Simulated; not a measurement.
`C[CH2][In]([OH])[Cl]` + HCl → `C[CH2][In]([Cl])[Cl]` + H₂O at 400 K and 1 bar (ligand exchange at the In–O bond).

Isolated molecules relaxed with PBE0-D4/def2-TZVP; ΔE leaves out vibrations. CBS: MP2 limit from def2 TZ/QZ plus the TZ coupled-cluster correction, frozen cores. This one scheme is used for every species. def2 core potentials past Kr. For In outer-core shells are correlated without core-valence functions, which leaves a few kJ/mol of doubt a bond. Each species was taken in one conformer, which may not be the lowest.

```
               species  CCSD(T)/CBS energy (Eh)  H − E (kJ/mol)  S (J/(mol·K))
`C[CH2][In]([OH])[Cl]`               -804.55778           244.9          440.8
                   HCl               -460.38127            29.6          195.4
`C[CH2][In]([Cl])[Cl]`              -1188.59496           212.0          441.6
                   H₂O                -76.37941            69.8          198.6
```

H − E and S are ideal-gas, rigid-rotor, harmonic terms from PBE0-D4/def2-TZVP, for one conformer and one mirror image of each species. 1 Eh = 2625.50 kJ/mol, R = 8.31446 J/(mol·K).

Question: By hand: ΔE, ΔH, ΔS and ΔG.

Answer: ΔE = (-1188.59496) + (-76.37941) − (-804.55778) − (-460.38127) = -0.03532 Eh = -92.7 kJ/mol. Δ(H − E) = 212.0 + 69.8 − 244.9 − 29.6 = 7.3, so ΔH = -85.4 kJ/mol. ΔS = 441.6 + 198.6 − 440.8 − 195.4 = 4.0 J/(mol·K). ΔG = -85.4 − 400 × (4.0)/1000 = -87.0 kJ/mol.

Question: By hand: the equilibrium constant, and the temperature at which ΔG would vanish if ΔH and ΔS stayed fixed.

Answer: log₁₀ K = −ΔG/(RT ln 10) = 11.4. ΔH and −TΔS have one sign here, so there is no such temperature.

The number of gas molecules stays the same, so ΔS is small and ΔH decides. A doubt of 5 kJ/mol in ΔE shifts log₁₀ K by 0.7 here. Other conformers and mirror images would add mixing entropy, several J/(mol·K) or more a flexible species. Modes under 60 cm⁻¹, often nearly free rotors, make the harmonic entropy too high. These are equilibria of isolated gas molecules and say nothing of rates. Largest T1 diagnostic: 0.014 (customary marks: 0.02 for closed shells, 0.045 for open ones).

ΔS is within the doubt of such terms, so its sign, and with it that verdict, could turn.

Wall-clock times of runs on species here (2 to 11 atoms): PBE0-D4/def2-TZVP relaxation (4 runs), 0.65 s to 2.6 min each on 2 to 4 threads, plus one NVIDIA H100 GPU for one of the runs; PBE0-D4/def2-TZVP vibrational analysis (4 runs), 0.8 s to 3.3 min each on 2 to 4 threads, plus one NVIDIA H100 GPU for one of the runs. They ran on AMD EPYC 7B13 or AMD EPYC 7R13 (where recorded). Some hosts and some GPUs were shared, and the program was a development build.
